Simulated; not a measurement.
Z-matrix (Å, degrees):
```
C
O 1 1.411
H 1 1.094 2 111.3
H 1 1.095 2 111.3 3 -121.2
H 1 1.091 2 108.0 3 119.4
Si 2 1.629 1 125.2 3 64.1
O 6 1.626 2 114.2 1 60.6
O 6 1.627 2 107.1 1 178.3
S 6 2.112 2 107.5 1 -58.9
C 7 1.413 6 124.6 2 76.4
C 8 1.411 6 123.9 2 55.1
C 9 1.818 6 99.4 2 172.2
H 10 1.093 7 111.2 6 54.1
H 10 1.091 7 108.0 6 173.8
H 10 1.095 7 111.1 6 -67.1
H 11 1.095 8 111.2 6 54.1
H 11 1.091 8 108.1 6 173.5
H 11 1.094 8 111.0 6 -67.1
H 12 1.089 9 106.8 6 -179.4
H 12 1.089 9 110.9 6 61.8
H 12 1.088 9 110.4 6 -60.4
```

The species carries charge 0 and has multiplicity 1.

Problem. List the PBE/def2-TZVPP orbital energies in eV. (An estimate is asked.)

Solution. Computed: Occupied: -2395.30, -1780.61, -510.26, -510.24, -510.21, -270.10, -270.08, -270.02, -269.53, -208.26, -154.43, -154.31, -154.18, -138.13, -94.89, -94.87, -94.87, -25.79, -25.11, -25.05, -19.15, -17.27, -16.80, -16.70, -15.54, -13.13, -12.07, -11.93, -11.33, -11.02, -10.98, -10.78, -10.65, -10.48, -10.40, -10.25, -9.25, -7.98, -7.80, -7.44, -7.24, -6.78, -6.67, -6.61, -5.64. Lowest empty: -0.33, 0.23, 0.80, 1.03, 1.22, 1.37, 1.72, 2.02.
